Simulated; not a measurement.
The gradient vanishes at this geometry of SiH5.

```xyz
6

Si     0.0000     0.0000     0.0000
H      0.0000     0.0000     1.6594
H      0.0000     0.0000    -1.6594
H      1.5128     0.0000     0.0000
H     -0.7564     1.3101     0.0000
H     -0.7564    -1.3101     0.0000
```
Charge 0, spin multiplicity 2.

Problem. Is this stationary point a minimum or a saddle point for frozen-core MP2/6-31G, unrestricted as run? Give the evidence from the Hessian.

Solution. First-order saddle, 1131i cm⁻¹. Vibrational wavenumbers (cm⁻¹): 1131i, 416, 416, 835, 835, 969 (the lowest ones). The lowest imaginary mode moves mainly H4, H5, H6, H2, H3. Stepping along it and relaxing lowers the energy by 110.7 kJ/mol: it ends as separated H4Si + H (closest contact H3···H4 3.9 Å), SMILES [H].[SiH4], and the point group is then C3v (shallow minimum of a very loose contact (lowest mode 37 cm⁻¹)). At the final point <S²> of the reference = 0.75. At the end point: Which piece holds the spin is not read from the run. At the end point: Distances between the pieces and their soft modes are only loosely converged.
